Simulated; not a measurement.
All-electron atom: Hf IV in [Kr] 4d10 4f14 5s2 5p5 5d1 6p1 (not the ground configuration).

Calculated with a radial shooting solver on a logarithmic mesh with Libxc functionals: Dirac Kohn-Sham, Wu-Cohen GGA, spin-unpolarised, spherical densities, finite nucleus; open shells are shared between the two j in proportion to 2j + 1; Fermi nuclear charge, rms radius 5.347 fm.

Energy parts (eV):
| part | energy |
|---|---|
| total | -410652.77 |
| kinetic | 459164.00 |
| electron-nucleus | -1020202.06 |
| Hartree | 158750.91 |
| exchange-correlation | -8365.62 |

Orbitals (lengths in bohr, moments of r in powers of bohr):
orbital      occ.  eigenvalue (eV)      <r^2>   <1/r>
1s1/2           2        -65208.42  0.0004953   83.76
2s1/2           2        -11174.60   0.007585   20.31
2p1/2           2        -10677.79   0.005432   20.28
2p3/2           4        -9485.825   0.006638   17.23
3s1/2           2        -2572.887    0.04970   7.449
3p1/2           2        -2351.870    0.04571   7.367
3p3/2           4        -2096.447    0.05237   6.580
3d3/2           4        -1720.949    0.04080   6.472
3d5/2           6        -1665.230    0.04263   6.284
4s1/2           2        -546.2475     0.2479   3.123
4p1/2           2        -455.5954     0.2568   3.013
4p3/2           4        -397.1360     0.2934   2.738
4d3/2           4        -247.8386     0.3245   2.519
4d5/2           6        -237.1358     0.3387   2.452
4f5/2           6         -52.8571     0.5565   1.946
4f7/2           8         -51.0952     0.5765   1.916
5s1/2           2        -101.2782      1.411   1.197
5p1/2     1.66667         -75.0110      1.719   1.074
5p3/2     3.33333         -66.6889      1.991  0.9835
5d3/2         0.4         -32.3647      3.734  0.7118
5d5/2         0.6         -31.5413      3.906  0.6942
6p1/2    0.333333         -22.5623      10.58  0.4150
6p3/2    0.666667         -21.2036      11.79  0.3913

The highest occupied level is 6p3/2 at -21.204 eV. The electron density at the nucleus is 1.208e+06 e/bohr^3. The density falls to 0.001 e/bohr^3 at r = 4.18 bohr. Summed over all electrons, <r^2> = 41.89 bohr^2, which gives a Langevin (diamagnetic) susceptibility term of -33.2 x 10^-6 cm^3/mol.

The run behind this took 0.16 s on one thread (processor not recorded).
